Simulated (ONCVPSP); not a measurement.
# LDA (Perdew-Wang 92) ONCV dataset for Ta, scalar-relativistic all-electron reference.

ONCVPSP 4.0.1 input, shortened (lines: element, Z, core and valence counts, functional; n l f; lmax; l rc ep ncon nbas qcut; lloc lpopt rc5 dvloc0; l nproj debl; icmod fcfact rcfact), LDA (Perdew-Wang 92), scalar-relativistic:

```
  Ta 73.00   11    3  -001012      upf
    1    0    2.00
    2    0    2.00
    2    1    6.00
    3    0    2.00
    3    1    6.00
    3    2   10.00
    4    0    2.00
    4    1    6.00
    4    2   10.00
    4    3   14.00
    5    0    2.00
    5    1    6.00
    5    2    3.50
    6    0    1.50
    2
    0    1.10    0.00    3    6    4.60
    1    1.75    0.00    4    9    8.40
    2    2.30    0.00    4    9    5.70
    4    5    1.05   -1.00
    0    2    1.00
    1    2    0.50
    2    2    0.60
    0    0.00    0.00
```

All-electron outer shells of the reference configuration (LDA (PZ), scalar-relativistic, ld1.x):

| shell | level (eV) | outermost node (bohr) | outermost maximum (bohr) |
| --- | --- | --- | --- |
| 5p | -38.73 | 0.58 | 1.13 |
| 4f | -24.03 | – | 0.44 |
| 6s | -5.37 | 1.32 | 2.78 |
| 5d | -3.27 | 0.65 | 1.60 |

Does the generator finish with these settings?

No. ONCVPSP 4.0.1 stopped with "oncvpsp: lschvkbb ERROR 1 0 100": the bound-state solver with the separable projectors failed. The 6s radius of 1.10 bohr lies inside the outermost node of the all-electron wave at 1.32 bohr.

Run time: the ONCVPSP run behind this lasted 1.3 s of wall time on one thread (processor not recorded).
